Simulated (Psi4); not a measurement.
Here is a job for Psi4.
```
memory 2 GB

molecule {
0 1
Sb   -0.00538098   -0.01804812   -0.00232090
F     1.27108124   -0.77244999    1.17556001
F    -1.28766979    0.72948715   -1.17818027
F     0.23534493    1.68191679    0.82082326
F     1.08319346   -0.49526191   -1.49023129
F    -1.32250323   -1.22629968    0.65862935
}

set {
  basis 3-21g
  scf_type pk
}

energy('m06-2x')
print_variables()
```

What does this run give for the total energy, nuclear repulsion energy, dipole moment?


The total energy is -6785.4401 Eh and the nuclear repulsion energy is 785.1584 Eh. The dipole moment is 0.02 D.
